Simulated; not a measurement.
All-electron atom: O IV in [He] 2s2 2p1 (the NIST ground configuration). All-electron calculation, scalar-relativistic Kohn-Sham, r2SCAN, spin-polarised, spherical densities, finite nucleus; open shells are filled with parallel spins first; meta-GGA in the generalised Kohn-Sham scheme; Fermi nuclear charge, rms radius 2.6991 fm. Program: a radial shooting solver on a logarithmic mesh with Libxc functionals.

Local quantities along the radius. ELF = 1/(1 + alpha^2) is the electron localisation function; alpha = (tau - tau_W)/tau_unif compares the Pauli kinetic energy density with that of the uniform gas (summed over spins); s = |grad rho|/(2 (3 pi^2)^(1/3) rho^(4/3)) is the reduced gradient. tau is taken from the large components.

r (bohr),ELF,alpha,s
0.007665,1.000,0.001352,0.4037
0.008437,1.000,0.001373,0.4044
0.009362,1.000,0.001400,0.4054
0.01031,1.000,0.001428,0.4066
0.01143,1.000,0.001463,0.4083
0.01259,1.000,0.001499,0.4101
0.01397,1.000,0.001545,0.4124
0.01537,1.000,0.001593,0.4149
0.01706,1.000,0.001654,0.4181
0.01878,1.000,0.001719,0.4214
0.02083,1.000,0.001800,0.4255
0.02293,1.000,0.001888,0.4299
0.02545,1.000,0.002000,0.4352
0.02801,1.000,0.002122,0.4407
0.03108,1.000,0.002278,0.4475
0.03421,1.000,0.002451,0.4545
0.03796,1.000,0.002678,0.4632
0.04179,1.000,0.002933,0.4722
0.04637,1.000,0.003272,0.4833
0.05104,1.000,0.003663,0.4949
0.05664,1.000,0.004197,0.5091
0.06234,1.000,0.004827,0.5241
0.06917,1.000,0.005714,0.5426
0.07614,1.000,0.006794,0.5621
0.08449,1.000,0.008371,0.5864
0.093,1.000,0.01037,0.6123
0.1032,1.000,0.01341,0.6447
0.1136,1.000,0.01744,0.6794
0.126,0.999,0.02390,0.7232
0.1387,0.999,0.03295,0.7705
0.154,0.998,0.04832,0.8306
0.1695,0.995,0.07121,0.8955
0.188,0.987,0.1126,0.9774
0.207,0.969,0.1781,1.065
0.2297,0.916,0.3034,1.170
0.2528,0.794,0.5100,1.272
0.2805,0.546,0.9118,1.371
0.3088,0.296,1.540,1.421
0.3426,0.136,2.519,1.377
0.3771,0.079,3.424,1.204
0.4185,0.066,3.762,0.8988
0.4606,0.088,3.211,0.6124
0.5111,0.175,2.175,0.4090
0.5626,0.357,1.343,0.3413
0.6243,0.612,0.7967,0.3631
0.6872,0.778,0.5336,0.4313
0.7625,0.871,0.3850,0.5317
0.8394,0.910,0.3153,0.6423
0.9314,0.927,0.2808,0.7815
1.025,0.931,0.2726,0.9336
1.138,0.926,0.2834,1.135
1.252,0.912,0.3114,1.371
1.389,0.882,0.3665,1.704
1.529,0.831,0.4510,2.118
1.697,0.734,0.6025,2.740
1.868,0.586,0.8397,3.556
2.073,0.372,1.298,4.851
2.282,0.186,2.089,6.654
2.532,0.064,3.818,9.703
2.787,0.019,7.216,14.25
3.092,0.004,15.79,22.54
3.404,0.001,35.65,35.96

On this mesh the ELF has minima near r = 0.42 bohr, which separate the shells, and maxima near 1.0 (0.93).

Self-consistent cycle (total energy in hartree, residual of the potential): 1: -71.031891, 2e+00; 2: -71.141046, 1e+00; 3: -71.227437, 1e-01; 4: -71.227588, 6e-02; 5: -71.227669, 2e-03; 6: -71.227669, 3e-04; 7: -71.227669, 6e-05; 8: -71.227669, 9e-05; 9: -71.227669, 5e-05; 10: -71.227669, 3e-06; 11: -71.227669, 6e-06; 12: -71.227669, 4e-06; 13: -71.227669, 2e-06; 14: -71.227669, 4e-06; 15: -71.227669, 2e-07.

Time and hardware: the calculation behind this took 0.14 s of wall time on one thread (processor not recorded).
